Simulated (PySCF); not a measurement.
Al2(mu-NH2)2(F)4 (Al2F4H4N2), SMILES [NH2][Al]([F])[F].[NH2][Al]([F])[F] (of the two monomers; the molecule is their bridged dimer), neutral, multiplicity 1. Atoms are numbered in the order given.

```xyz
12

Al     0.0000     0.0000     1.3892
Al     0.0000     0.0000    -1.3892
N      1.3552     0.0000     0.0000
H      1.9664     0.8208     0.0000
H      1.9664    -0.8208     0.0000
F      0.0000    -1.4497     2.2126
F      0.0000     1.4497     2.2126
N     -1.3552     0.0000     0.0000
H     -1.9664     0.8208     0.0000
H     -1.9664    -0.8208     0.0000
F      0.0000    -1.4497    -2.2126
F      0.0000     1.4497    -2.2126
```

Geometry: B3LYP-D3(BJ)/def2-SVP. The isomer is the one that the SMILES or the coordinates give; other isomers of the formula were not compared. Other conformers were not sampled.

Computed with PBE0/def2-TZVP (PySCF).

ESP charges are fitted to the potential on shells at 1.4 to 2.0 van der Waals radii. Atomic charges (e):

| atom | ESP fit | IAO |
|---|---|---|
| Al1 | 1.14 | 1.43 |
| Al2 | 1.14 | 1.43 |
| N3 | -0.96 | -0.86 |
| H4 | 0.37 | 0.30 |
| H5 | 0.37 | 0.30 |
| F6 | -0.46 | -0.59 |
| F7 | -0.46 | -0.59 |
| N8 | -0.96 | -0.86 |
| H9 | 0.37 | 0.30 |
| H10 | 0.37 | 0.30 |
| F11 | -0.46 | -0.59 |
| F12 | -0.46 | -0.59 |
